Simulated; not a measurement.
The numbers below are computed, except where a source is named.
Db+, 104 electrons, occupied as [Rn] 5f14 6d2 7s2.

Level of theory: Dirac Kohn-Sham, BP86, spin-unpolarised, spherical densities, point nucleus; open shells are shared between the two j in proportion to 2j + 1 (a radial shooting solver on a logarithmic mesh with Libxc functionals).

Energy parts (hartree):
part                        energy
total                  -39796.3326
kinetic                 53913.3010
electron-nucleus      -107537.9513
Hartree                 14450.1756
exchange-correlation     -621.8579

Orbitals (lengths in bohr, moments of r in powers of bohr; <r^-3> diverges for s and p1/2; r(90%) holds 90 % of the orbital's charge):
orbital  occ.  eigenvalue (hartree)  r(90%)  <r^-3>  small-component weight
1s1/2       2             -5947.456  0.0208       -                1.76e-01
2s1/2       2             -1172.037  0.0727       -                4.28e-02
2p1/2       2             -1133.567  0.0621       -                4.29e-02
2p3/2       4             -854.4265  0.0784   57770                3.38e-02
3s1/2       2             -308.0443   0.177       -                1.49e-02
3p1/2       2             -290.8168   0.169       -                1.49e-02
3p3/2       4             -224.2996   0.199   15220                1.22e-02
3d3/2       4             -199.0256   0.177    2743                1.21e-02
3d5/2       6             -186.8308   0.185    1928                1.15e-02
4s1/2       2             -84.68163   0.367       -                5.69e-03
4p1/2       2             -76.68317   0.367       -                5.57e-03
4p3/2       4             -58.23578   0.424    4315                4.54e-03
4d3/2       4             -46.19422   0.423   751.0                4.32e-03
4d5/2       6             -43.03843   0.438   510.8                4.09e-03
4f5/2       6             -27.18330   0.425   135.5                3.74e-03
4f7/2       8             -26.28216   0.433   124.3                3.65e-03
5s1/2       2             -20.53845   0.726       -                2.05e-03
5p1/2       2             -17.15956   0.750       -                1.94e-03
5p3/2       4             -12.17290   0.869    1157                1.53e-03
5d3/2       4              -7.37488   0.956   176.4                1.29e-03
5d5/2       6              -6.65141   0.996   117.2                1.21e-03
6s1/2       2              -3.40306    1.57       -                5.26e-04
6p1/2       2              -2.33779    1.75       -                4.33e-04
6p3/2       4              -1.49822    2.15   178.9                2.90e-04
5f5/2       6              -1.23908    1.38   19.30                7.46e-04
5f7/2       8              -1.11659    1.43   17.18                7.10e-04
7s1/2       2              -0.49968    4.17       -                7.36e-05
6d3/2     0.8              -0.42667    3.39   12.70                1.26e-04
6d5/2     1.2              -0.37736    3.65   7.701                1.08e-04

The highest occupied level is 6d5/2 at -10.268 eV. For comparison, the ionisation energy in NIST's Atomic Spectra Database is 14 eV (theoretical). In exact Kohn-Sham theory the highest level is minus the ionisation energy, but local and semilocal functionals leave it too shallow, through self-interaction and a potential that decays too fast; potentials with the right tail come closer. Summed over all electrons, <r^2> = 72.12 bohr^2, which gives a Langevin (diamagnetic) susceptibility term of -57.1 x 10^-6 cm^3/mol.

Beside tabulated values, note that spin-unpolarised runs miss the spin-polarisation part of the exchange energy of open shells.

Time and hardware: the run behind this took 0.37 s of wall time on one thread (processor not recorded).
